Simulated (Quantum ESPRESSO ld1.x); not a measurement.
Q: The aim is neutral francium in [Rn] 7s1. This ld1.x (Quantum ESPRESSO 7.5) run was made with `OMP_NUM_THREADS=1 ld1.x < ld1.in > ld1.out`. Can the result be used? Name any fault.

```
 &input
    zed=87.0,
    iswitch=1,
    rel=1,
    lsd=1,
    dft='PZ',
    config='[Rn] 7s1',
    verbosity='high',
    rmax=4.0,
    prefix='ld1',
    max_out_wfc=37,
    file_charge='ld1.rho',
 /
```

Output (excerpt):

```
     Program LD1 v.7.5 starts

     Message from routine scf:
     warning: at least one error in KS equations
     --------------------------- All-electron run ----------------------------

     scalar relativistic calculation

     atomic number is 87.00
     dft =PZ   lsd =1 sic =0 latt =0  beta=0.20 tr2=1.0E-14
     Exchange-correlation= PZ
                           (   1   1   0   0   0   0   0)
     mesh =1733 r(mesh) =   4.01522 a.u. xmin = -8.00 dx = 0.00800
     1 Ry =  13.60569312 eV, c = 137.03599908

     n l     nl                  e(Ry)          e(Ha)          e(eV)
     1 0     1S 1( 1.00)   -7448.871847060   -3724.435923530-101347.0644636
     2 0     2S 1( 1.00)   -1363.004744088    -681.502372044 -18544.6242732
     2 1     2P 1( 3.00)   -1152.138222141    -576.069111070 -15675.6390857
     3 0     3S 1( 1.00)    -336.403707783    -168.201853892  -4577.0056135
     3 1     3P 1( 3.00)    -277.010582329    -138.505291164  -3768.9209750
     4 0     4S 1( 1.00)     -81.545411875     -40.772705938  -1109.4818496
     4 1     4P 1( 3.00)     -62.110597465     -31.055298733   -845.0577288
     3 2     3D 1( 5.00)    -221.071520370    -110.535760185  -3007.8312644
     5 0     5S 1( 1.00)     -16.601922288      -8.300961144   -225.8806599
     5 1     5P 1( 3.00)     -10.843017449      -5.421508725   -147.5267679
     4 2     4D 1( 5.00)     -41.092252341     -20.546126171   -559.0885751
     6 0     6S 1( 1.00)      -2.413771858      -1.206885929    -32.8410392
     5 2     5D 1( 5.00)      -4.533857300      -2.266928650    -61.6862711
     4 3     4F 1( 7.00)     -18.259373839      -9.129686920   -248.4314371
     6 1     6P 1( 3.00)      -1.216150471      -0.608075236    -16.5465701
     7 0     7S 1( 1.00)       0.000000000       0.000000000      0.0000000
     1 0     1S 2( 1.00)   -7448.871847060   -3724.435923530-101347.0644636
     2 0     2S 2( 1.00)   -1363.004744088    -681.502372044 -18544.6242732
     2 1     2P 2( 3.00)   -1152.138222141    -576.069111070 -15675.6390857
     3 0     3S 2( 1.00)    -336.403707783    -168.201853892  -4577.0056135
     3 1     3P 2( 3.00)    -277.010582329    -138.505291164  -3768.9209750
     4 0     4S 2( 1.00)     -81.545411875     -40.772705938  -1109.4818496
     4 1     4P 2( 3.00)     -62.110597465     -31.055298733   -845.0577288
     3 2     3D 2( 5.00)    -221.071520370    -110.535760185  -3007.8312644
     5 0     5S 2( 1.00)     -16.601922288      -8.300961144   -225.8806599
     5 1     5P 2( 3.00)     -10.843017449      -5.421508725   -147.5267679
     4 2     4D 2( 5.00)     -41.092252341     -20.546126171   -559.0885751
     6 0     6S 2( 1.00)      -2.413771858      -1.206885929    -32.8410392
     5 2     5D 2( 5.00)      -4.533857300      -2.266928650    -61.6862711
     4 3     4F 2( 7.00)     -18.259373839      -9.129686920   -248.4314371
     6 1     6P 2( 3.00)      -1.216150471      -0.608075236    -16.5465701
     7 0     7S 2( 0.00)       0.000000000       0.000000000      0.0000000

     final scf error:  1.7E-15 reached in  32 iterations

     Etot =  -48491.818962 Ry,  -24245.909481 Ha, -659764.807775 eV
     Total magnetization:    1.00 Bohr mag.

     Ekin =   55862.681344 Ry,   27931.340672 Ha,  760050.499389 eV
     Encl = -121847.700558 Ry,  -60923.850279 Ha,-1657822.421529 eV
     Eh   =   18324.066207 Ry,    9162.033104 Ha,  249311.621581 eV
     Exc  =    -830.865955 Ry,    -415.432978 Ha,  -11304.507215 eV
```

A: No (not converged). The line at issue: rmax=4.0. The mesh cuts the orbital tails; the cycle ends with warnings and the numbers are not to be used. The sound input gives -24246.110 hartree.

Of two timed runs behind this (1 unconverged or failed), the shorter lasted 0.96 s of wall time and the longer 0.98 s, on one thread (processor not recorded).
